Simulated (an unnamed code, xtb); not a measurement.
One start, two levels: C3H9Ge (intended: SMILES C[C](C)[GeH3]), positions of C3 and Ge4 exchanged.

```xyz
13

C     -1.4151    -0.0675     0.6854
C     -0.0533    -0.1046     0.0970
C      0.4490     1.0441    -1.3594
Ge     0.9371    -1.0262     0.7170
H     -1.8423    -1.0699     0.7643
H     -1.3967     0.3410     1.7012
H     -2.0831     0.5453     0.0830
H      0.4629    -1.9512     1.0532
H      1.7352    -1.2634     0.0180
H      1.4000    -0.5685     1.5996
H      1.9089     1.3788    -1.2898
H      0.2452     0.4302    -2.7180
H     -0.3478     2.3120    -1.3517
```
Charge 0, spin multiplicity 2.

With GFN2-xTB as run in xtb 6.7.1 the first stationary point (minimum) lies 535.6 kcal/mol below the start; it is the intended molecule with like atoms exchanged; point group C1 (close to Cs).

Task: What does B3LYP (VWN5)/def2-TZVP, unrestricted in the unnamed code give from the same start?

Result: The same connectivity: the first stationary point (minimum) lies 468.3 kcal/mol below the start; it is the intended molecule with like atoms exchanged; point group Cs.
Bonds (Å): C1–C2 1.494, C1–H5 1.101, C1–H6 1.091, C1–H7 1.098, C2–C3 1.494, C2–Ge4 1.940, C3–H11 1.091, C3–H12 1.101, C3–H13 1.098, Ge4–H8 1.550, Ge4–H9 1.543, Ge4–H10 1.543; angles (°): C2–C1–H5 111.3, C2–C1–H6 113.1, C2–C1–H7 111.1, H5–C1–H6 107.2, H5–C1–H7 105.9, H6–C1–H7 107.8, C1–C2–C3 117.1, C1–C2–Ge4 121.2, C3–C2–Ge4 121.3, C2–C3–H11 113.1, C2–C3–H12 111.3, C2–C3–H13 111.1, H11–C3–H12 107.2, H11–C3–H13 107.8 (the first ones only). GFN2-xTB: This xTB method has no spin polarisation; the multiplicity only sets the occupations.
B3LYP (VWN5): <S²> = 0.75. Bonds are judged by distance (1.2 times the sum of covalent radii, 1.32 for bridging hydrogen, 1.5 where pieces are held stiffly; atoms across a flat four-ring of two O, N, S or halogen bridges, and doubly bridged s-block atoms, are not joined).
